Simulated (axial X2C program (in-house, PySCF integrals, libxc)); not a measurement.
**TsH: cheaper levels and CCSD(T), 2c**

All values were computed with an in-house all-electron X2C program for linear molecules (integrals from PySCF). Two-component (2c) means X2C with spin–orbit coupling and atomic mean-field two-electron Coulomb and Gaunt terms. Basis: Ts dyall-cv3z [14s16p11d8f1g], H dyall-v3z [6s2p1d] (cores contracted in-house); Gaussian nuclei, density fitting, unrestricted open shells. Masses: Ts 294 u (mass number), H 1.008 u.

State: Ω = 0 (closed shell); fragments Ts + H.

| level | Re (Å) | ωe (cm⁻¹) | De (eV) |
| --- | --- | --- | --- |
| PBE0 | 1.963 | 1550.3 | 1.77 |
| HF | 1.971 | 1562.0 | 0.662 |
| MP2 | 1.955 | 1593.3 | 1.55 |
| CCSD | 1.982 | 1503.7 | 1.72 |
| r2SCAN0 | 1.952 | 1580.2 | 1.76 |

Correlated methods: 8 electrons correlated (number of frozen shells: Ts 6 s, 5 p, 4 d, 2 f; H none), 178 virtual spin orbitals or spinors in MP2, 90 natural virtuals in coupled cluster.

CCSD(T), same Hamiltonian and basis:

Re = 1.985 Å, ωe = 1485.2 cm⁻¹, De = 1.77 eV; T1 = 0.015 (Lee–Taylor normalisation).

**Question.** Give the differences from CCSD(T) in the columns below.

**Answer.** 

| level | ΔRe (Å) | Δωe (cm⁻¹) | ΔDe (eV) |
| --- | --- | --- | --- |
| PBE0 | -0.022 | 65 | 0.00 |
| HF | -0.014 | 77 | -1.11 |
| MP2 | -0.030 | 108 | -0.22 |
| CCSD | -0.003 | 18 | -0.05 |
| r2SCAN0 | -0.033 | 95 | -0.01 |

The state is one determinant whose occupation by symmetry is held fixed; it was picked as the lowest of a PBE0 search that is not exhaustive. The closed shell is kept restricted, so the energy runs too high when the bond is stretched far. Dissociation energies refer to the lowest single-determinant-based atoms at the same level and basis. Coupled cluster ran in a truncated set of natural virtual spinors; the MP2 energy of the rest was added. (T) has no such correction and the atoms are truncated less, which lowers De at CCSD(T) by a hundredth of an eV or more. Without a current term, density functionals place determinants with orbital angular momentum somewhat too high. With the outer-core shells frozen, correlated bond lengths of heavy atoms tend to come out a few hundredths of an ångström too long.

Time and hardware: 5 timed runs behind this (inputs of 2 atoms) took 3.5 to 23 s of wall time each (median 5.6 s), on one thread of Intel Xeon at 2.3 GHz. The hosts were shared with other jobs.
